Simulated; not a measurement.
Values are calculated unless marked as measured or tabulated.
Pa, 91 electrons, occupied as [Rn] 5f2 6d1 7s2.

Code: a radial shooting solver on a logarithmic mesh with Libxc functionals. Model: Dirac Kohn-Sham, LDA (Slater exchange, VWN5 correlation), spin-unpolarised, spherical densities, point nucleus; open shells fill j = l - 1/2 first.

Energy parts (hartree):
total: -27288.2951
kinetic: 33281.6552
electron-nucleus: -70319.9349
Hartree: 10205.2675
exchange-correlation: -455.2829

Orbitals (lengths in bohr, moments of r in powers of bohr; r(max) is where P^2 peaks; r(90%) holds 90 % of the orbital's charge):
orbital  occ.  eigenvalue (hartree)  r(90%)       <r^4>   <1/r>    r(max)
1s1/2       2             -4142.004  0.0257   2.075e-07   120.6  0.008278
2s1/2       2             -770.3512  0.0909  0.00002833   30.39   0.04936
2p1/2       2             -742.5905  0.0788  0.00001627   30.28   0.03532
2p3/2       4             -609.4169  0.0922  0.00003019   22.50   0.04414
3s1/2       2             -193.6626   0.221    0.001010   11.06    0.1393
3p1/2       2             -181.0559   0.213   0.0008583   10.96    0.1290
3p3/2       4             -150.4654   0.238    0.001347   8.898    0.1466
3d3/2       4             -130.4130   0.213   0.0008553   8.804    0.1127
3d5/2       6             -124.1694   0.220   0.0009738   8.385    0.1174
4s1/2       2             -48.91643   0.467     0.02067   4.738    0.3102
4p1/2       2             -43.26431   0.471     0.02112   4.625    0.3062
4p3/2       4             -35.32492   0.521     0.03194   3.913    0.3406
4d3/2       4             -26.29586   0.531     0.03379   3.734    0.3285
4d5/2       6             -24.83192   0.546     0.03792   3.586    0.3384
4f5/2       6             -12.96453   0.559     0.04153   3.315    0.2884
4f7/2       8             -12.58712   0.567     0.04393   3.260    0.2927
5s1/2       2             -10.76548   0.964      0.3809   2.095    0.6468
5p1/2       2              -8.58989    1.01      0.4621   1.981    0.6665
5p3/2       4              -6.73057    1.13      0.7080   1.718    0.7390
5d3/2       4              -3.55506    1.30       1.241   1.492    0.8029
5d5/2       6              -3.28158    1.34       1.412   1.437    0.8271
6s1/2       2              -1.66830    2.15       9.380  0.8806     1.384
6p1/2       2              -1.04644    2.45       15.67  0.7762     1.515
6p3/2       4              -0.74447    2.81       27.38  0.6656     1.712
7s1/2       2              -0.15647    6.03       569.7  0.3046     3.542
6d3/2       1              -0.09889    5.11       303.3  0.4024     2.425
5f5/2       2              -0.09300    2.67       31.29  0.8584     1.107
6d5/2       0              -0.08207    5.48       401.0  0.3770     2.557
5f7/2       0              -0.06760    2.82       41.68  0.8291     1.130
7p1/2       0              -0.06064    8.08        1843  0.2298     4.520
7p3/2       0              -0.03954    9.41        3429  0.1965     5.262

The highest occupied level is 5f5/2 at -2.531 eV. Summed over all electrons, <r^2> = 105.8 bohr^2, which gives a Langevin (diamagnetic) susceptibility term of -83.8 x 10^-6 cm^3/mol.

Timing: the calculation behind this took 0.32 s of wall time on one thread (processor not recorded).
